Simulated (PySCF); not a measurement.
## Structure from 2D NMR

Compound of formula C₈H₈OS. Correlations simulated from computed shifts and the bond graph:

HSQC (one-bond C–H):
```
  δH     δC
7.93  132.6
7.62  130.7
7.58  137.1
7.52  133.3
4.18   34.5
3.07   34.5
2.84   57.6
2.47   57.6
```

COSY cross peaks (H two or three bonds apart, from the bond graph; peaks can be absent where the dihedral angle is near 90°):
```
  δH    δH
7.93  7.52
7.62  7.58
7.58  7.52
4.18  3.07
4.18  2.84
4.18  2.47
3.07  2.84
3.07  2.47
2.84  2.47
```

HMBC (two and three bonds, from the bond graph):
```
  δH                                δC
7.93        155.4, 150.0, 137.1, 133.3
7.62  155.4, 150.0, 137.1, 133.3, 34.5
7.58        150.0, 133.3, 132.6, 130.7
7.52        155.4, 137.1, 132.6, 130.7
4.18         155.4, 150.0, 130.7, 57.6
3.07         155.4, 150.0, 130.7, 57.6
2.84                155.4, 150.0, 34.5
2.47                155.4, 150.0, 34.5
```

Carbons without hydrogens: δ 155.4, 150.0.

[PySCF: PBE0/pcSseg-1 with gauge-including orbitals; geometry from PBE0-D3(BJ)/def2-SVP; non-relativistic; a single conformation; isolated molecule]

δ = σ(ref) − σ, references computed at the same level: 1H and 13C vs TMS.

Exchangeable hydrogens are left out of these lists.

Work out the connectivity.

## Answers

`O=[S@@]1CCc2ccccc21`.

Numbering as in the mapped SMILES `[O:1]=[S@@:2]1[CH2:3][CH2:4][c:5]2[cH:6][cH:7][cH:8][cH:9][c:10]21` (H(Xn): hydrogen on atom n). Ha(C3), Ha(C4) are pro-R; Hb(C3), Hb(C4) are pro-S.

δC 155.4 is C10, an aromatic carbon bearing sulfur. δC 150.0 is C5, a substituted aromatic carbon. δC 137.1 is C7, an aromatic CH (δH 7.58). δC 133.3 is C8, an aromatic CH (δH 7.52). δC 132.6 is C9, an aromatic CH (δH 7.93). δC 130.7 is C6, an aromatic CH (δH 7.62). δC 57.6 is C3, an sp3 CH2 bonded to S (δH 2.47, 2.84). δC 34.5 is C4, an sp3 CH2 on an aromatic ring (δH 3.07, 4.18). HMBC from δH 7.93 reaches the proton-free carbons C10, C5. HMBC from δH 7.62 reaches the proton-free carbons C10, C5. HMBC from δH 7.58 reaches the proton-free carbon C5. HMBC from δH 7.52 reaches the proton-free carbon C10. COSY links 7.93–7.52, 7.62–7.58, 7.58–7.52, 4.18–3.07, 4.18–2.84, 4.18–2.47.

This is the structure that produced the data.

Shifts are as computed. Against solution values, carbons near 30 ppm lie about +2 ppm off and those near 130 ppm about +5 ppm. Of 1211 compounds with measured shifts, 218 miss one by over three times the rms of a fit or turn the order of signals round; such compounds aren't used in these exercises.

Run time: the PBE0/pcSseg-1 NMR shielding run behind this (18 atoms in its input) needed 44 s of wall time on one thread (processor not recorded).
